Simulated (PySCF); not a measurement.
Task: What does the PBE0-D3(BJ)/def2-SVP structure of `CN[SiH2]F` look like in three dimensions?

Result: 
Z-matrix in Å and degrees, rows numbered from 1:
```
C 
N   1  1.4448
Si  2  1.7066  1  125.76
F   3  1.6325  2  114.15  1   -77.45
H   1  1.1051  2  113.34  3    99.75
H   1  1.1011  2  109.70  3   -19.88
H   1  1.1030  2  111.60  3  -138.24
H   2  1.0140  1  114.32  3  -165.07
H   3  1.4868  2  108.65  1    39.86
H   3  1.4865  2  108.02  1   164.52
```

N2 (silicon-bound nitrogen) is almost planar (angles 125.8°, 118.3° and 114.3°, sum 358.4°, 0.10 Å off the plane of its three neighbours). Si3 (fluorine-bound silicon) is distorted tetrahedral (angles from 105.4° to 114.4°).

Level of theory: PySCF, PBE0-D3(BJ)/def2-SVP geometry optimisation, gas phase.

Point group: C1 (no symmetry element, even within 0.4 Å). Stationary, but not proved a minimum. One conformer, not necessarily the lowest (C1–N2–Si3–F4 -77°).

The run took 56 s of wall time on one thread, Arm Neoverse V2 (aarch64), on a shared host, and the process peaked at 0.39 GiB of memory. This is the geometry optimisation.
